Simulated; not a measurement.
All-electron atom: Tb+ in [Xe] 4f9 6s1.

Calculated with a radial shooting solver on a logarithmic mesh with Libxc functionals: Dirac Kohn-Sham, HCTH/407, spin-unpolarised, spherical densities, point nucleus; open shells fill j = l - 1/2 first.

Energy parts (hartree):
total: -11725.7238
kinetic: 12824.1793
electron-nucleus: -28851.7482
Hartree: 4566.2992
exchange-correlation: -264.4541

Orbitals (lengths in bohr, moments of r in powers of bohr; r(max) is where P^2 peaks; r(90%) holds 90 % of the orbital's charge):
[
 {"orbital": "1s1/2", "occ.": "2", "eigenvalue (hartree)": "-1903.565", "r(max)": "0.01365", "r(90%)": "0.0389"},
 {"orbital": "2s1/2", "occ.": "2", "eigenvalue (hartree)": "-315.8910", "r(max)": "0.07768", "r(90%)": "0.142"},
 {"orbital": "2p1/2", "occ.": "2", "eigenvalue (hartree)": "-300.3033", "r(max)": "0.05858", "r(90%)": "0.125"},
 {"orbital": "2p3/2", "occ.": "4", "eigenvalue (hartree)": "-272.8668", "r(max)": "0.06451", "r(90%)": "0.134"},
 {"orbital": "3s1/2", "occ.": "2", "eigenvalue (hartree)": "-70.28249", "r(max)": "0.2200", "r(90%)": "0.351"},
 {"orbital": "3p1/2", "occ.": "2", "eigenvalue (hartree)": "-63.49409", "r(max)": "0.2072", "r(90%)": "0.343"},
 {"orbital": "3p3/2", "occ.": "4", "eigenvalue (hartree)": "-57.82256", "r(max)": "0.2197", "r(90%)": "0.362"},
 {"orbital": "3d3/2", "occ.": "4", "eigenvalue (hartree)": "-46.12056", "r(max)": "0.1741", "r(90%)": "0.334"},
 {"orbital": "3d5/2", "occ.": "6", "eigenvalue (hartree)": "-44.88026", "r(max)": "0.1776", "r(90%)": "0.339"},
 {"orbital": "4s1/2", "occ.": "2", "eigenvalue (hartree)": "-14.11543", "r(max)": "0.5049", "r(90%)": "0.778"},
 {"orbital": "4p1/2", "occ.": "2", "eigenvalue (hartree)": "-11.45139", "r(max)": "0.5086", "r(90%)": "0.804"},
 {"orbital": "4p3/2", "occ.": "4", "eigenvalue (hartree)": "-10.18726", "r(max)": "0.5352", "r(90%)": "0.848"},
 {"orbital": "4d3/2", "occ.": "4", "eigenvalue (hartree)": "-5.79552", "r(max)": "0.5414", "r(90%)": "0.928"},
 {"orbital": "4d5/2", "occ.": "6", "eigenvalue (hartree)": "-5.56666", "r(max)": "0.5501", "r(90%)": "0.944"},
 {"orbital": "5s1/2", "occ.": "2", "eigenvalue (hartree)": "-1.98982", "r(max)": "1.182", "r(90%)": "1.91"},
 {"orbital": "5p1/2", "occ.": "2", "eigenvalue (hartree)": "-1.27234", "r(max)": "1.292", "r(90%)": "2.19"},
 {"orbital": "5p3/2", "occ.": "4", "eigenvalue (hartree)": "-1.10973", "r(max)": "1.374", "r(90%)": "2.35"},
 {"orbital": "4f5/2", "occ.": "6", "eigenvalue (hartree)": "-0.38224", "r(max)": "0.5515", "r(90%)": "1.54"},
 {"orbital": "4f7/2", "occ.": "3", "eigenvalue (hartree)": "-0.35287", "r(max)": "0.5567", "r(90%)": "1.58"},
 {"orbital": "6s1/2", "occ.": "1", "eigenvalue (hartree)": "-0.31902", "r(max)": "3.302", "r(90%)": "5.65"}
]

The highest occupied level is 6s1/2 at -8.681 eV. For comparison, the ionisation energy in NIST's Atomic Spectra Database is 11.51 eV (semi-empirical). In exact Kohn-Sham theory the highest level is minus the ionisation energy, but local and semilocal functionals leave it too shallow, through self-interaction and a potential that decays too fast; potentials with the right tail come closer. Summed over all electrons, <r^2> = 55.51 bohr^2, which gives a Langevin (diamagnetic) susceptibility term of -44 x 10^-6 cm^3/mol. The density falls to 0.001 e/bohr^3 at r = 4.44 bohr.

Run on one thread of a shared host, so times are rough (Arm Neoverse N1): 0.25 s of CPU time, 0.25 s wall, 16 iterations on 2648 mesh points.

Beside tabulated values, note that spin-unpolarised runs miss the spin-polarisation part of the exchange energy of open shells.
